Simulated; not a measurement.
Compare A (`C[C@@H]1CCC[C@H](C)C1`) with its isomer B (`CC/C=C/C(C)(C)C`).

Calculated with an electronic-structure code (gas phase, PBE0-D4/def2-TZVP geometries, no zero-point term in ΔE). CCSD(T)/CBS is the MP2 limit (def2-TZVPP, def2-QZVPP) plus CCSD(T) − MP2 in def2-TZVPP, frozen cores. Functionals use def2-TZVPP. B3LYP here is the variant with VWN-RPA as its local correlation; programs differ in this. Each species was taken in one conformer, which may not be the lowest.

Question: Which is lower in electronic energy at CCSD(T)/CBS, and by how much? (An estimate is asked.)

Answer: the program gave: A, by 83.4 kJ/mol.

Question: Give E(B) − E(A) in kJ/mol with r2SCAN-D4, ωB97M-V, PBE0-D4, CCSD(T)/def2-TZVPP, CCSD/def2-TZVPP, B3LYP-D4, HF/def2-TZVPP. (Estimate.)

Answer: Computed: r2SCAN-D4 84.6, ωB97M-V 86.8, PBE0-D4 96.0, CCSD(T)/def2-TZVPP 82.9, CCSD/def2-TZVPP 85.2, B3LYP-D4 71.9, HF/def2-TZVPP 71.2. None reverses the order clearly.

Largest T1 diagnostic: 0.009.

In def2-TZVPP, CCSD(T) changes the Hartree–Fock value by +11.8 kJ/mol (the triples alone add −2.3 kJ/mol) and MP2 changes it by +17.6 kJ/mol. The D4 term adds +7.2 kJ/mol with B3LYP and +3.8 kJ/mol with PBE0; it sums over pairs of atoms, weighted by their polarisabilities, and B3LYP, whose exchange is more repulsive, gets the larger term.

Wall-clock times of runs on species here (24 atoms): B97M-V/def2-TZVPP single point, 2.6 s; r2SCAN-D4/def2-TZVPP single point (2 runs), 2.4 to 4.1 s each; wB97M-V/def2-TZVPP single point (2 runs), 4.2 to 9.5 s each; CCSD(T)/def2-TZVPP single point (2 runs), 27 to 33 s each. They ran on one NVIDIA H100 GPU, with 4 threads of AMD EPYC 7R13. The hosts and some GPUs were shared with other jobs. The program was a development build.
